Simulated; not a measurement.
Polarisabilities and homonuclear dispersion coefficients (atomic units). Code: a radial shooting solver on a logarithmic mesh with Libxc functionals. Model: non-relativistic Kohn-Sham, PBE, spin-polarised, spherical densities, point nucleus; open shells are filled with parallel spins first (spin-orbit coupling, left out, can overturn this in heavy ions). Response by self-consistent Sternheimer equations with the Hartree and adiabatic LDA kernel. For heavy and open-shell atoms this level of theory can miss by tens of per cent. "Uncoupled" leaves out the induced potential. Quadrupole and octupole values are given only where no p, d or f shell is open. The Sternheimer factor gamma scales a distant field gradient at the nucleus by 1 - gamma.

species      configuration  alpha1 (bohr^3)  alpha1, uncoupled  alpha2 (bohr^5)  alpha3 (bohr^7)     C6     C8  Sternheimer gamma  recommended alpha1
Mn            [Ar] 3d5 4s2            71.55              129.1                -                -  677.0      -                  -            68 +/- 9
C             [He] 2s2 2p2            13.55              17.90                -                -  54.55      -                  -        11.3 +/- 0.4
Ag           [Kr] 4d10 5s1            58.84              88.14            610.8            13460  468.1  26770              -28.1            55 +/- 8
Cu3+              [Ar] 3d8            1.661              2.033                -                -  3.851      -                  -                   -
Ga       [Ar] 3d10 4s2 4p1            63.96              85.72                -                -  534.1      -                  -            50 +/- 3
Sn3+         [Kr] 4d10 5s1            10.16              15.42            27.37            164.5  39.85  666.6              -17.4                   -
Ni+               [Ar] 3d9            9.292              12.42                -                -  32.27      -                  -                   -
Ge+      [Ar] 3d10 4s2 4p1            19.24              30.67                -                -  111.7      -                  -                   -

Recommended values: Schwerdtfeger and Nagle, table of static dipole polarisabilities (2023 update), measured or computed.

Beside tabulated values, note that relativity, absent from the non-relativistic runs, is large for the heavy elements.

Timing: 8 timed runs behind this needed 0.44 to 2.4 s of wall time each (median 1.5 s), on one thread (processor not recorded).
